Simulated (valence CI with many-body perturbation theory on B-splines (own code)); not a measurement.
## E1 line list for Ds94+

Calculated by configuration interaction combined with many-body perturbation theory (CI+MBPT): six valence electrons over a frozen Dirac-Fock core [Ne], radial functions for each j: 9 s, 9 p, 8 d, 6 f, 3 g, 1 h, with the one-electron correlation potential Σ1 (screened to all orders), the two-electron term Σ2, the three-electron term Σ3, Breit, model QED; selected single and double excitations, second order for the rest, scaled by the run's own slope (own B-spline code, finite nucleus).

The last digits are not significant, and no measured levels were compared; by estimate large intervals hold to a few tenths of a per cent, small ones and those within an open d or f shell to about a per cent. Among the levels kept, up to 1600 cm⁻¹ of a level comes from second order outside the variational space, and about a tenth of that is noise between levels of different J, which matters for small intervals.

Lines 51 to 100 of 176 in falling wavelength, among levels below 3537.6 eV, chosen from the strongest by gf and those to the six lowest levels. Wavelengths and rates use the calculated energies. Electric multipoles are in the length gauge with retardation, E1 and E2 with the static RPA response of the core. Weak lines are less certain than strong ones. Lines between different terms over intervals too small for the method are left out, as are lines whose strength nearly cancels. The highest levels of a list are the least certain.

Levels are named by their leading jj configuration (3d3/2^4 stands for four electrons in 3d with j = 3/2), which in mixed levels can hold well under half, so a name can repeat and another be missing. Letters in brackets count levels of one name in rising energy.

```tsv
λ vac (Å)	Upper	Lower	A (s⁻¹)	S (a.u.)
32.64	(3s^2 3p1/2 3p3/2^2 3d3/2) J=0	(3s^2 3p1/2 3p3/2^3) J=1	4.68e+10	8.03e-04
32.61	(3s 3p1/2^2 3p3/2^2 3d3/2) J=2 [c]	(3s^2 3p1/2 3p3/2^2 3d3/2) J=3 [b]	2.10e+10	1.79e-03
32.57	(3s^2 3p1/2^2 3d3/2 3d5/2) J=3	(3s^2 3p1/2^2 3p3/2 3d5/2) J=3	9.60e+09	1.15e-03
32.38	(3s 3p1/2^2 3p3/2^2 3d3/2) J=1 [b]	(3s^2 3p1/2 3p3/2^2 3d3/2) J=0	4.46e+10	2.24e-03
32.21	(3s^2 3p1/2 3p3/2 3d3/2^2) J=3 [a]	(3s^2 3p1/2 3p3/2^2 3d3/2) J=4	1.39e+11	1.61e-02
32.16	(3s 3p1/2^2 3p3/2^2 3d3/2) J=1 [b]	(3s^2 3p1/2 3p3/2^2 3d3/2) J=2 [a]	4.39e+10	2.16e-03
31.89	(3s^2 3p1/2 3p3/2 3d3/2^2) J=1	(3s^2 3p1/2 3p3/2^2 3d3/2) J=1 [b]	4.01e+10	1.92e-03
31.88	(3s 3p1/2^2 3p3/2^2 3d3/2) J=3	(3s 3p1/2^2 3p3/2^3) J=2	2.98e+10	3.34e-03
31.87	(3s^2 3p1/2^2 3d3/2 3d5/2) J=1	(3s^2 3p1/2^2 3p3/2 3d5/2) J=1	8.94e+09	4.29e-04
31.85	(3s^2 3p1/2 3p3/2 3d3/2^2) J=2	(3s^2 3p1/2 3p3/2^2 3d3/2) J=2 [a]	8.24e+09	6.57e-04
31.71	(3s 3p1/2^2 3p3/2^2 3d3/2) J=0	(3s^2 3p1/2 3p3/2^2 3d3/2) J=1 [b]	2.45e+11	3.86e-03
31.27	(3s^2 3p1/2^2 3p3/2 3d3/2) J=2	(3s^2 3p1/2^2 3p3/2^2) J=2	2.59e+10	1.96e-03
31.12	(3s 3p1/2^2 3p3/2^2 3d3/2) J=1 [b]	(3s^2 3p1/2 3p3/2^2 3d3/2) J=1 [a]	1.93e+10	8.60e-04
31.12	(3s^2 3p1/2^2 3d3/2^2) J=2	(3s^2 3p1/2^2 3p3/2 3d3/2) J=1	2.44e+10	1.82e-03
31.11	(3s^2 3p1/2^2 3d3/2 3d5/2) J=2	(3s^2 3p1/2^2 3p3/2 3d5/2) J=3	1.93e+10	1.44e-03
31.03	(3s^2 3p1/2^2 3d3/2^2) J=2	(3s^2 3p1/2^2 3p3/2 3d3/2) J=3	2.11e+10	1.56e-03
31.00	(3s 3p1/2^2 3p3/2^2 3d3/2) J=1 [c]	(3s^2 3p1/2 3p3/2^2 3d3/2) J=2 [b]	1.83e+10	8.06e-04
30.76	(3s^2 3p1/2 3p3/2 3d3/2^2) J=1	(3s^2 3p1/2 3p3/2^2 3d3/2) J=2 [a]	5.55e+09	2.39e-04
30.73	(3s^2 3p1/2^2 3d3/2 3d5/2) J=4	(3s^2 3p1/2^2 3p3/2 3d5/2) J=3	1.03e+10	1.32e-03
30.66	(3s 3p1/2^2 3p3/2^2 3d3/2) J=2 [b]	(3s^2 3p1/2 3p3/2^2 3d3/2) J=1 [b]	1.30e+10	9.22e-04
30.48	(3s 3p1/2^2 3p3/2^2 3d3/2) J=2 [c]	(3s^2 3p1/2 3p3/2^2 3d3/2) J=2 [b]	1.01e+10	7.07e-04
30.39	(3s 3p1/2^2 3p3/2^2 3d3/2) J=2 [b]	(3s^2 3p1/2 3p3/2^2 3d3/2) J=3 [a]	2.31e+10	1.60e-03
30.38	(3s^2 3p1/2^2 3d3/2 3d5/2) J=3	(3s^2 3p1/2^2 3p3/2 3d5/2) J=2	1.77e+10	1.72e-03
30.21	(3s^2 3p1/2 3p3/2 3d3/2^2) J=4	(3s^2 3p1/2 3p3/2^2 3d3/2) J=4	1.43e+10	1.75e-03
30.18	(3s^2 3p1/2^2 3p3/2 3d3/2) J=3	(3s^2 3p1/2^2 3p3/2^2) J=2	1.10e+10	1.05e-03
30.17	(3s^2 3p1/2 3p3/2^2 3d3/2) J=2 [b]	(3s^2 3p1/2 3p3/2^3) J=2	1.49e+10	1.01e-03
30.10	(3s^2 3p1/2 3p3/2 3d3/2^2) J=3 [b]	(3s^2 3p1/2 3p3/2^2 3d3/2) J=4	1.15e+10	1.09e-03
30.09	(3s^2 3p1/2^2 3p3/2 3d3/2) J=1	(3s^2 3p1/2^2 3p3/2^2) J=2	4.05e+10	1.63e-03
29.95	(3s^2 3p1/2^2 3d3/2^2) J=2	(3s^2 3p1/2^2 3p3/2 3d3/2) J=2	3.02e+10	2.01e-03
29.60	(3s^2 3p1/2 3p3/2 3d3/2^2) J=4	(3s^2 3p1/2 3p3/2^2 3d3/2) J=3 [a]	1.07e+10	1.24e-03
29.58	(3s^2 3p1/2 3p3/2 3d3/2^2) J=2	(3s 3p1/2^2 3p3/2^3) J=2	4.22e+09	2.70e-04
29.20	(3s^2 3p1/2^2 3d3/2 3d5/2) J=3	(3s^2 3p1/2^2 3p3/2 3d5/2) J=4	1.40e+10	1.21e-03
28.77	(3s^2 3p1/2 3p3/2 3d3/2^2) J=3 [b]	(3s^2 3p1/2 3p3/2^2 3d3/2) J=2 [a]	1.38e+10	1.14e-03
28.68	(3s 3p1/2^2 3p3/2^2 3d3/2) J=1 [c]	(3s^2 3p1/2 3p3/2^2 3d3/2) J=1 [b]	1.73e+10	6.03e-04
28.59	(3s^2 3p1/2 3p3/2 3d3/2^2) J=3 [a]	(3s 3p1/2^2 3p3/2^3) J=2	4.03e+09	3.25e-04
28.37	(3s^2 3p1/2^2 3d3/2 3d5/2) J=1	(3s^2 3p1/2^2 3p3/2 3d5/2) J=2	3.27e+10	1.10e-03
28.33	(3s^2 3p1/2 3p3/2^2 3d3/2) J=3 [b]	(3s^2 3p1/2 3p3/2^3) J=2	5.69e+09	4.47e-04
28.01	(3s 3p1/2^2 3p3/2^2 3d3/2) J=2 [c]	(3s^2 3p1/2 3p3/2^2 3d3/2) J=3 [a]	4.44e+10	2.41e-03
27.99	(3s^2 3p1/2^2 3d3/2^2) J=0	(3s^2 3p1/2^2 3p3/2 3d3/2) J=1	1.05e+11	1.14e-03
27.77	(3s 3p1/2^2 3p3/2^2 3d3/2) J=1 [c]	(3s^2 3p1/2 3p3/2^2 3d3/2) J=2 [a]	3.37e+10	1.07e-03
27.71	(3s^2 3p1/2^2 3d3/2 3d5/2) J=4	(3s^2 3p1/2^2 3p3/2 3d5/2) J=4	4.25e+10	4.02e-03
27.65	(3s 3p1/2^2 3p3/2^2 3d3/2) J=2 [b]	(3s 3p1/2^2 3p3/2^3) J=2	8.01e+09	4.18e-04
27.35	(3s 3p1/2^2 3p3/2^2 3d3/2) J=2 [c]	(3s^2 3p1/2 3p3/2^2 3d3/2) J=2 [a]	8.58e+09	4.33e-04
27.15	(3s^2 3p1/2 3p3/2^2 3d3/2) J=2 [c]	(3s^2 3p1/2 3p3/2^3) J=2	7.49e+09	3.70e-04
25.75	(3s^2 3p1/2 3p3/2^2 3d3/2) J=1 [c]	(3s^2 3p1/2 3p3/2^3) J=1	2.61e+10	6.60e-04
25.11	(3s^2 3p1/2 3p3/2^2 3d3/2) J=1 [d]	(3s^2 3p1/2 3p3/2^3) J=2	1.13e+10	2.66e-04
13.74	(3s^2 3p1/2^2 3d5/2^2) J=2	(3s^2 3p1/2^2 3p3/2 3d5/2) J=1	1.58e+12	1.01e-02
13.70	(3s^2 3p1/2^2 3d5/2^2) J=4	(3s^2 3p1/2^2 3p3/2 3d5/2) J=3	4.26e+12	4.86e-02
13.61	(3s^2 3p1/2^2 3d3/2 3d5/2) J=3	(3s^2 3p1/2^2 3p3/2 3d3/2) J=3	5.35e+11	4.66e-03
13.57	(3s^2 3p1/2^2 3p3/2 3d5/2) J=2	(3s^2 3p1/2^2 3p3/2^2) J=2	1.96e+12	1.21e-02
```

Timing: the run behind this took 6.9 min of wall time on one thread of Intel Xeon at 2.3 GHz. The host was shared with other jobs.
